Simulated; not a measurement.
The numbers below are computed, except where a source is named.
Species: Pm4+. Configuration: [Kr] 4d10 4f3 5s2 5p4 6p2 (not the ground configuration). Code: a radial shooting solver on a logarithmic mesh with Libxc functionals. Model: Dirac Kohn-Sham, BP86, spin-unpolarised, spherical densities, point nucleus; open shells fill j = l - 1/2 first.

Unscreened Slater integrals over Kohn-Sham orbitals (hartree). Large and small components are both included. Empty in this configuration: 4f7/2.

integral,value
"F0(6p1/2,6p1/2)",0.28826
"F0(6p1/2,4f5/2)",0.37625
"G2(6p1/2,4f5/2)",0.018262
"F0(6p1/2,5p3/2)",0.35126
"G2(6p1/2,5p3/2)",0.030130
"F0(6p1/2,5p1/2)",0.35359
"G0(6p1/2,5p1/2)",0.021349
"F0(6p1/2,4f7/2)",0.37601
"G4(6p1/2,4f7/2)",0.017285
"F0(4f5/2,4f5/2)",1.0869
"F2(4f5/2,4f5/2)",0.52488
"F4(4f5/2,4f5/2)",0.33094
"F0(4f5/2,5p3/2)",0.70616
"F2(4f5/2,5p3/2)",0.25167
"G2(4f5/2,5p3/2)",0.12131
"G4(4f5/2,5p3/2)",0.097438
"F0(4f5/2,5p1/2)",0.73069
"G2(4f5/2,5p1/2)",0.13744
"F0(4f5/2,4f7/2)",1.0828
"F2(4f5/2,4f7/2)",0.52296
"F4(4f5/2,4f7/2)",0.32973
"G2(4f5/2,4f7/2)",0.52195
"G4(4f5/2,4f7/2)",0.32912
"G6(4f5/2,4f7/2)",0.23724
"F0(5p3/2,5p3/2)",0.59141
"F2(5p3/2,5p3/2)",0.32193
"F0(5p3/2,5p1/2)",0.60363
"G2(5p3/2,5p1/2)",0.32599
"F0(5p3/2,4f7/2)",0.70514
"F2(5p3/2,4f7/2)",0.25286
"G2(5p3/2,4f7/2)",0.12305
"G4(5p3/2,4f7/2)",0.098623
"F0(5p1/2,5p1/2)",0.61699
"F0(5p1/2,4f7/2)",0.72957
"G4(5p1/2,4f7/2)",0.11002
"F0(4f7/2,4f7/2)",1.0788
"F2(4f7/2,4f7/2)",0.52108
"F4(4f7/2,4f7/2)",0.32855
"F6(4f7/2,4f7/2)",0.23682

The calculation behind this took 0.22 s of wall time on one thread (processor not recorded).
